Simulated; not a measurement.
The xenon ion Xe37+, 17 electrons, occupied as [Ne] 3s2 3p4 4p1 (not the ground configuration). All-electron calculation, scalar-relativistic Kohn-Sham, TASK exchange with Perdew-Wang LDA correlation, spin-polarised, spherical densities, finite nucleus; open shells are filled with parallel spins first (spin-orbit coupling, left out, can overturn this in heavy ions); meta-GGA in the generalised Kohn-Sham scheme; Fermi nuclear charge, rms radius 4.7859 fm. Program: a radial shooting solver on a logarithmic mesh with Libxc functionals.

Normalised radial functions P(r) = r R(r), r in bohr:

| r | 2p down | 3s down |
|---|---|---|
| 0.003055 | 0.0455 | 0.4059 |
| 0.003852 | 0.0682 | 0.4786 |
| 0.004897 | 0.1034 | 0.5594 |
| 0.006225 | 0.1561 | 0.6413 |
| 0.007851 | 0.2311 | 0.7137 |
| 0.009981 | 0.3436 | 0.7694 |
| 0.01269 | 0.5043 | 0.7873 |
| 0.01613 | 0.7278 | 0.7439 |
| 0.02034 | 1.0155 | 0.6184 |
| 0.02586 | 1.3929 | 0.3791 |
| 0.03287 | 1.8414 | 0.0208 |
| 0.04146 | 2.3080 | -0.4158 |
| 0.0527 | 2.7525 | -0.8838 |
| 0.067 | 3.0491 | -1.2266 |
| 0.08517 | 3.0778 | -1.2576 |
| 0.1074 | 2.7799 | -0.8449 |
| 0.1365 | 2.1666 | 0.0387 |
| 0.1736 | 1.4058 | 1.1354 |
| 0.2189 | 0.7451 | 1.9643 |
| 0.2783 | 0.2931 | 2.1654 |
| 0.3538 | 0.0802 | 1.6710 |
| 0.4497 | 0.0140 | 0.8960 |
| 0.5672 | 0.0015 | 0.3299 |
| 0.721 | 0.0001 | 0.0716 |
| 0.9166 | 0.0000 | 0.0084 |
| 1.156 | 0.0000 | 0.0005 |
| 1.469 | 0.0000 | 0.0000 |

2p down: eigenvalue -6920.5 eV, 0 radial nodes, <r> = 0.0989 bohr, 90 % of the charge inside 0.160 bohr. 3s down: eigenvalue -2820.2 eV, 2 radial nodes at r = 0.0333, 0.135 bohr, <r> = 0.278 bohr, 90 % of the charge inside 0.404 bohr.

Empty levels of this run are not shown, since the potential may be unsettled where no density lies.

The run behind this needed 0.13 s on one thread (processor not recorded).
